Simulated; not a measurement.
Mo2C2. Charge 0, multiplicity 1. Geometry PBE0-D4/def2-TZVP.

```xyz
4

Mo   -0.2997    0.4294   -1.2473
Mo    0.9723    0.9030    0.2628
C     0.2913   -0.9085    0.5933
C    -0.9640   -0.4239    0.3913
```

In the def2 sets Mo takes a core potential; there is no spin–orbit coupling. HSE06 is defined as in plane-wave codes, on full-range PBE exchange. The restricted singlet is unstable towards broken spin symmetry in Hartree–Fock (as tested in another run); at PBE-D4/def2-TZVP, r2SCAN-D4/def2-TZVP, PBE0-D4/def2-TZVP, HSE06-D4/def2-TZVP and others this wasn't settled. Another isomer (triplet) lies 0.62 eV lower at PBE0-D4/def2-TZVP; other spin states weren't run for this one.

**Question.** Estimate the orbital energies around the gap (eV) with PBE-D4/def2-TZVP, r2SCAN-D4/def2-TZVP, PBE0-D4/def2-TZVP, HSE06-D4/def2-TZVP, BHLYP-D4/def2-TZVP.

**Answer.** 
```json
{"orbital": "HOMO−9", "PBE-D4/def2-TZVP": "-18.40", "r2SCAN-D4/def2-TZVP": "-19.26", "PBE0-D4/def2-TZVP": "-20.68", "HSE06-D4/def2-TZVP": "-20.27", "BHLYP-D4/def2-TZVP": "-22.79"}
{"orbital": "HOMO−8", "PBE-D4/def2-TZVP": "-10.07", "r2SCAN-D4/def2-TZVP": "-10.55", "PBE0-D4/def2-TZVP": "-11.68", "HSE06-D4/def2-TZVP": "-11.28", "BHLYP-D4/def2-TZVP": "-13.17"}
{"orbital": "HOMO−7", "PBE-D4/def2-TZVP": "-8.65", "r2SCAN-D4/def2-TZVP": "-8.84", "PBE0-D4/def2-TZVP": "-9.76", "HSE06-D4/def2-TZVP": "-9.37", "BHLYP-D4/def2-TZVP": "-10.68"}
{"orbital": "HOMO−6", "PBE-D4/def2-TZVP": "-8.06", "r2SCAN-D4/def2-TZVP": "-8.22", "PBE0-D4/def2-TZVP": "-9.08", "HSE06-D4/def2-TZVP": "-8.69", "BHLYP-D4/def2-TZVP": "-9.87"}
{"orbital": "HOMO−5", "PBE-D4/def2-TZVP": "-7.48", "r2SCAN-D4/def2-TZVP": "-7.69", "PBE0-D4/def2-TZVP": "-8.66", "HSE06-D4/def2-TZVP": "-8.26", "BHLYP-D4/def2-TZVP": "-9.73"}
{"orbital": "HOMO−4", "PBE-D4/def2-TZVP": "-6.53", "r2SCAN-D4/def2-TZVP": "-6.66", "PBE0-D4/def2-TZVP": "-7.52", "HSE06-D4/def2-TZVP": "-7.13", "BHLYP-D4/def2-TZVP": "-8.32"}
{"orbital": "HOMO−3", "PBE-D4/def2-TZVP": "-6.24", "r2SCAN-D4/def2-TZVP": "-6.38", "PBE0-D4/def2-TZVP": "-7.23", "HSE06-D4/def2-TZVP": "-6.85", "BHLYP-D4/def2-TZVP": "-8.17"}
{"orbital": "HOMO−2", "PBE-D4/def2-TZVP": "-5.70", "r2SCAN-D4/def2-TZVP": "-5.77", "PBE0-D4/def2-TZVP": "-6.59", "HSE06-D4/def2-TZVP": "-6.21", "BHLYP-D4/def2-TZVP": "-7.42"}
{"orbital": "HOMO−1", "PBE-D4/def2-TZVP": "-4.74", "r2SCAN-D4/def2-TZVP": "-4.84", "PBE0-D4/def2-TZVP": "-5.54", "HSE06-D4/def2-TZVP": "-5.17", "BHLYP-D4/def2-TZVP": "-6.30"}
{"orbital": "HOMO", "PBE-D4/def2-TZVP": "-4.42", "r2SCAN-D4/def2-TZVP": "-4.50", "PBE0-D4/def2-TZVP": "-5.29", "HSE06-D4/def2-TZVP": "-4.91", "BHLYP-D4/def2-TZVP": "-6.20"}
{"orbital": "LUMO", "PBE-D4/def2-TZVP": "-3.22", "r2SCAN-D4/def2-TZVP": "-3.02", "PBE0-D4/def2-TZVP": "-2.39", "HSE06-D4/def2-TZVP": "-2.75", "BHLYP-D4/def2-TZVP": "-1.70"}
{"orbital": "LUMO+1", "PBE-D4/def2-TZVP": "-3.19", "r2SCAN-D4/def2-TZVP": "-2.97", "PBE0-D4/def2-TZVP": "-2.18", "HSE06-D4/def2-TZVP": "-2.57", "BHLYP-D4/def2-TZVP": "-1.35"}
{"orbital": "LUMO+2", "PBE-D4/def2-TZVP": "-2.88", "r2SCAN-D4/def2-TZVP": "-2.61", "PBE0-D4/def2-TZVP": "-1.94", "HSE06-D4/def2-TZVP": "-2.32", "BHLYP-D4/def2-TZVP": "-0.90"}
{"orbital": "LUMO+3", "PBE-D4/def2-TZVP": "-2.59", "r2SCAN-D4/def2-TZVP": "-2.39", "PBE0-D4/def2-TZVP": "-1.91", "HSE06-D4/def2-TZVP": "-2.27", "BHLYP-D4/def2-TZVP": "-0.88"}
{"orbital": "LUMO+4", "PBE-D4/def2-TZVP": "-2.13", "r2SCAN-D4/def2-TZVP": "-1.96", "PBE0-D4/def2-TZVP": "-1.29", "HSE06-D4/def2-TZVP": "-1.67", "BHLYP-D4/def2-TZVP": "-0.40"}
{"orbital": "LUMO+5", "PBE-D4/def2-TZVP": "-1.93", "r2SCAN-D4/def2-TZVP": "-1.79", "PBE0-D4/def2-TZVP": "-1.20", "HSE06-D4/def2-TZVP": "-1.56", "BHLYP-D4/def2-TZVP": "-0.38"}
```

Cost: 5 timed runs behind this (inputs of 4 atoms) took 1.9 to 3.6 s of wall time each (median 2.7 s), on 4 threads of Arm Neoverse V1. Of these: PBE-D4/def2-TZVP single point, 1.9 s; PBE0-D4/def2-TZVP single point, 2.7 s; BHLYP-D4/def2-TZVP single point, 3.6 s; r2SCAN-D4/def2-TZVP single point, 3.6 s. Launch command: `dft run in.yaml --threads 4 --pin off --events-out ev --progress --plain --max-ram 3916MiB`. Each time covers all that its run computed. The hosts were shared, so the times are rough. The program was a development build.
